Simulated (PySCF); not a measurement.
C3H2F2O2, SMILES C=C1OC(F)(F)O1. Atoms are numbered in the order given.

```xyz
9

C      0.0000     0.0000     2.4903
C      0.0000     0.0000     1.1678
O     -1.0178     0.0000     0.2263
C      0.0000     0.0000    -0.7333
F      0.0000    -1.0728    -1.5127
F      0.0000     1.0728    -1.5127
O      1.0178     0.0000     0.2263
H     -0.9458     0.0000     3.0291
H      0.9458     0.0000     3.0291
```

Geometry: TPSSh-D3(BJ)/def2-SVP. The structure was generated by enumeration, and PubChem lists no compound with its InChIKey, so it may never have been made.

Level of theory: B3LYP/pcSseg-1 in PySCF.

GIAO shieldings, no solvent; atoms alike by connectivity are averaged. δ = σ(ref) − σ: ¹³C against TMS (σ = 181.3 ppm); ¹⁷O against H2O (σ = 333.8 ppm); ¹⁹F against CFCl3 (σ = 161.7 ppm); ¹H against TMS (σ = 31.68 ppm), references at their B3LYP-D3(BJ)/def2-TZVP geometries, non-relativistic.

```json
[
 {"atoms": "C2", "nucleus": "¹³C", "count": "1", "δ (ppm)": "169.5"},
 {"atoms": "C4", "nucleus": "¹³C", "count": "1", "δ (ppm)": "(withheld)"},
 {"atoms": "C1", "nucleus": "¹³C", "count": "1", "δ (ppm)": "67.5"},
 {"atoms": "O3, O7", "nucleus": "¹⁷O", "count": "2", "δ (ppm)": "(withheld)"},
 {"atoms": "F5, F6", "nucleus": "¹⁹F", "count": "2", "δ (ppm)": "(withheld)"},
 {"atoms": "H8, H9", "nucleus": "¹H", "count": "2", "δ (ppm)": "4.37"}
]
```

Question: What belongs in the gaps? (The exact figures need the calculation; the answer reports its results.)

Answer: 
- F5, F6, δ (ppm): -77.3
- O3, O7, δ (ppm): 227.6
- C4, δ (ppm): 134.6
